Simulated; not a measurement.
Reactions of FH₅Si₂, SMILES `F[SiH2][SiH3]`.

Computed with an electronic-structure code on PBE0-D4/def2-TZVP structures; ΔE is electronic, products minus reactants. CCSD(T)/CBS is the MP2 limit (def2-TZVPP, def2-QZVPP) plus CCSD(T) − MP2 in def2-TZVPP, frozen cores. This one scheme is used for every species, atoms too. Open shells (•) are unrestricted, without spin–orbit coupling. Elements past krypton have def2 core potentials. Bonds to Ga, Sn are less sure, by a few kJ/mol each and by 10 to 20 or more in all where they break to atoms, as the def2 sets lack core-valence functions. Scalar relativity is left out up to krypton. One conformer a species, not always the lowest.

```csv
reaction,HF/CBS(def2) (kJ/mol),MP2/CBS(def2) (kJ/mol),CCSD/CBS(def2) (kJ/mol),CCSD(T)/CBS(def2) (kJ/mol)
`F[SiH2][SiH3]` + `C[SiH](F)F` → `F[SiH2]C[SiH](F)F` + SiH₄,-22,-26,-19,-19
`F[SiH2][SiH3]` + `[NH2][SnH]([OH])[F]` → `[NH2][SnH]([F])[O][SiH3]` + `F[SiH3]`,-137,-119,-113,-111
`F[SiH2][SiH3]` + H₂ → `F[SiH3]` + SiH₄,-57,-29,-32,-27
`F[SiH2][SiH3]` + `O[SiH2]O` → `O[SiH2]O[SiH2][SiH3]` + H–F,32,19,22,21
`F[SiH2][SiH3]` + `[OH][Ga]([OH])[SH]` → `[OH][Ga]([SH])[O][SiH3]` + `F[SiH3]`,-135,-115,-110,-107
`F[SiH2][SiH3]` + H• → `F[SiH][SiH3]`• + H₂,-33,-47,-58,-58
`F[SiH2][SiH3]` + `[CH3][AlH][OH]` → `[CH3][AlH][O][SiH2][SiH3]` + H–F,26,14,17,15
`F[SiH2][SiH3]` + `C=C(N)S` → `C=C(N)S[SiH3]` + `F[SiH3]`,-70,-81,-68,-69
`F[SiH2][SiH3]` + `C[SiH2]N` → `C[SiH2]N[SiH3]` + `F[SiH3]`,-78,-73,-65,-64
`F[SiH2][SiH3]` + `CBF` → `CB(F)[SiH2]F` + SiH₄,23,23,23,23
```

Largest T1 diagnostic: 0.015, for `F[SiH][SiH3]`•.

Wall times of runs on species here (2 to 14 atoms): PBE0-D4/def2-TZVPP single point (22 runs), 0.05 to 6 s each; PBE0-D4/def2-TZVP vibrational analysis (17 runs), 0.15 s to 3 min each. They ran on 2 to 4 threads of various AMD EPYC, Arm Neoverse and Intel Xeon processors (where recorded). Some hosts were shared, so the times are rough. The program was a development build.
